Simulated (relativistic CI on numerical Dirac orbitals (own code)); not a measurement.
Calculated levels, Lr³⁺

Calculated at this level of theory: Dirac-Coulomb-Breit CI, orbitals from a KLI potential per configuration, model QED (radiative potential, 1s self-energy scaled to tabulated hydrogen-like ionisation energies), valence Slater integrals scaled by 0.85, P86 correlation estimate, and configurations built on the next ion tied to the tabulated ionisation energy (semi-empirical) (own radial code, finite nucleus).

Configurations in the expansion (outside the closed core [Xe] 4f14 5d10 6s2): 5f14 6p6, 5f13 6p6 6d, 5f13 6p6 7s, 5f13 6p6 7p, 5f13 6p6 7d, 5f13 6p6 8s, 5f13 6p6 6f, 5f13 6p6 7f, 5f12 6p6 6d2, 5f14 6p5 6d, 5f13 6p6 5g, 5f14 6p5 6f, 5f12 6p6 6d 7s, 5f12 6p6 6f2, 5f14 6p4 6d2, 5f13 6p6 8p, 5f12 6p6 7s2, 5f14 6p5 7s, 5f13 6p6 8d, 5f12 6p6 6d 6f, 5f12 6p6 5g2, 5f13 6p5 6d2, 5f13 6p6 8f, 5f12 6p6 6d 7p. Levels of other configurations are missing.

```csv
No.,Configuration,Term,J,E (eV),%,Next component (%)
1,5f14 6p6,1S,0,0.0000,97,1 5f13 6p5 6d2 1S
2,5f13 6p6 6d,3P°,2,11.7319,83,15 3D°
3,5f13 6p6 6d,3H°,5,12.3263,53,42 1H°
4,5f13 6p6 6d,3D°,3,12.6203,36,34 3F°
5,5f13 6p6 7s,3F°,4,12.6957,64,23 5f13 6p6 6d 3F°
6,5f13 6p6 7s,1F°,3,12.9529,42,33 3F°
7,5f13 6p6 6d,3G°,4,13.0077,31,30 5f13 6p6 7s 3F°
8,5f13 6p6 6d,3H°,6,13.0545,100,
9,5f13 6p6 6d,1D°,2,13.2685,53,25 3D°
10,5f13 6p6 6d,3P°,1,13.3385,71,17 3D°
11,5f13 6p6 6d,3F°,4,13.7258,54,29 1G°
12,5f13 6p6 6d,1F°,3,13.7879,40,33 3D°
13,5f13 6p6 6d,3G°,5,13.8476,85,14 1H°
14,5f13 6p6 6d,3H°,4,14.8297,82,16 1G°
15,5f13 6p6 6d,3P°,0,14.9746,99,
16,5f13 6p6 6d,3F°,2,15.0601,42,33 1D°
17,5f13 6p6 7s,3F°,3,15.3911,44,36 1F°
18,5f13 6p6 7s,3F°,2,15.4359,77,12 5f13 6p6 6d 3D°
19,5f13 6p6 6d,3D°,1,15.6593,80,20 3P°
20,5f13 6p6 6d,3G°,3,15.6851,61,22 1F°
21,5f13 6p6 6d,3H°,5,15.7984,46,44 1H°
22,5f13 6p6 6d,1P°,1,15.9961,84,9 3P°
23,5f13 6p6 6d,3F°,2,16.0283,43,41 3D°
24,5f13 6p6 6d,3F°,3,16.3269,43,23 3G°
25,5f13 6p6 6d,3G°,4,16.4057,54,35 1G°
26,5f13 6p6 7p,3D,3,18.7838,60,25 3F
27,5f13 6p6 7p,3G,4,18.8353,43,34 1G
28,5f13 6p6 7p,3G,3,21.3512,77,10 3F
29,5f13 6p6 7p,3D,2,21.4218,49,41 3F
30,5f13 6p6 7p,3G,5,21.4959,99,1 5f12 6p6 6d 7s 3G
```

Energies count from the lowest computed level; ° marks odd parity.

The mean weight of the leading LS term, summed over parents, in these 30 levels is 63 %, and that of the leading jj configuration (from the same eigenvectors) 88 %, so jj coupling describes them better and the LS labels are nominal.

Configurations that consist of the next ion and one excited electron were tied to the tabulated ionisation energy; Rydberg ones are usually within 1,000 to 3,000 cm⁻¹ and the lowest ones within about 6,000 (9,000 in d shells), while levels on excited terms of the next ion carry the error of that term, and the other configurations can be misplaced by 10,000 cm⁻¹ or more. Rates follow the energies as ν³ (E1, M1) or ν⁵ (E2), so rates, branching and lifetimes can be off by large factors. The fine structure of a lone outer electron comes out too small, for d and f at times inverted, and misplaced configurations move strength between like terms.

LS names give the leading component of a level, which can be under half, so a name can repeat, a term be missing and a line seem to break the LS rules.

Time and hardware: the run behind this took 16 s of wall time on one thread (processor not recorded).
